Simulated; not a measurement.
Values are calculated unless marked as measured or tabulated.
Se4+, 30 electrons, occupied as [Ar] 3d10 4s1 4p1 (not the ground configuration). Code: a radial shooting solver on a logarithmic mesh with Libxc functionals. Model: scalar-relativistic Kohn-Sham, PBE, spin-polarised, spherical densities, finite nucleus; open shells are filled with parallel spins first; Fermi nuclear charge, rms radius 4.14 fm.

Normalised radial functions P(r) = r R(r), r in bohr:

r	3d up	4s up
0.004207	0.0000	0.0706
0.005477	0.0001	0.0871
0.007132	0.0002	0.1058
0.009287	0.0005	0.1259
0.012	0.0010	0.1453
0.01562	0.0020	0.1620
0.02034	0.0042	0.1708
0.02649	0.0087	0.1650
0.03449	0.0174	0.1364
0.04455	0.0336	0.0801
0.05801	0.0644	-0.0101
0.07554	0.1189	-0.1236
0.09836	0.2098	-0.2329
0.1271	0.3450	-0.2898
0.1654	0.5394	-0.2448
0.2154	0.7781	-0.0680
0.2805	1.0213	0.1971
0.3653	1.2032	0.4215
0.4718	1.2538	0.4479
0.6144	1.1450	0.1987
0.8	0.9047	-0.2522
1.042	0.6087	-0.6959
1.356	0.3386	-0.9142
1.752	0.1518	-0.8202
2.282	0.0478	-0.5094
2.971	0.0097	-0.2115
3.869	0.0011	-0.0539
5.037	0.0001	-0.0073

3d up: eigenvalue -105.88 eV, 0 radial nodes, <r> = 0.625 bohr, 90 % of the charge inside 1.03 bohr. 4s up: eigenvalue -63.889 eV, 3 radial nodes at r = 0.0565, 0.232, 0.696 bohr, <r> = 1.58 bohr, 90 % of the charge inside 2.29 bohr.

Cost: the run behind this needed 0.17 s (wall time) on one thread (processor not recorded).
